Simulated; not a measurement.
Consider the hydrogenolysis of the Al–C bond: `[CH3][Al]([OH])[AlH2]` + H₂ → `[OH][AlH][AlH2]` + CH₄.

Calculated with an electronic-structure code (gas phase, PBE0-D4/def2-TZVP geometries, no zero-point term in ΔE). CBS: MP2 limit from def2 TZ/QZ plus the TZ coupled-cluster correction, frozen cores. This one scheme is used for every species. DFT in def2-TZVPP. Each species was taken in one conformer, which may not be the lowest.

```tsv
level	ΔE (kJ/mol)
PBE-D4	-20.1
BLYP-D4	-23.6
r2SCAN-D4	-20.9
r2SCAN	-22.0
BHLYP	-39.0
CAM-B3LYP	-34.7
CCSD(T)/def2-SVP	-39.6
SCS-MP2/def2-TZVPP	-28.9
```

Problem. What does CCSD(T)/CBS give? (Best estimate.)

Solution. The program gave: -24.5 kJ/mol. The listed levels differ from it by 4.4, 0.9, 3.6, 2.5, -14.5, -10.2, -15.1, -4.4 kJ/mol.

Largest T1 diagnostic among the species: 0.013.

At CCSD(T), def2-SVP lies −15.0 kJ/mol from the extrapolated value and def2-TZVPP −2.4 kJ/mol. The D4 term adds +6.0 kJ/mol with B3LYP and +3.4 kJ/mol with PBE0; it sums over pairs of atoms, weighted by their polarisabilities, and B3LYP, whose exchange is more repulsive, gets the larger term.

B3LYP here is the variant with VWN-RPA as its local correlation; programs differ in this.

CCSD(T)/CBS has its own doubt, a few kJ/mol and more with outer-core shells, so smaller differences from it don't rank the levels.

Wall times of runs on species here (2 to 10 atoms): CCSD(T)/def2-SVP single point (4 runs), 0.1 to 3.4 s each; PBE0-D4/def2-TZVP vibrational analysis (4 runs), 0.15 s to 2.6 min each. They ran on 2 threads of Arm Neoverse V1 or Arm Neoverse V2 (where recorded). Some hosts were shared, so the times are rough. The program was a development build.
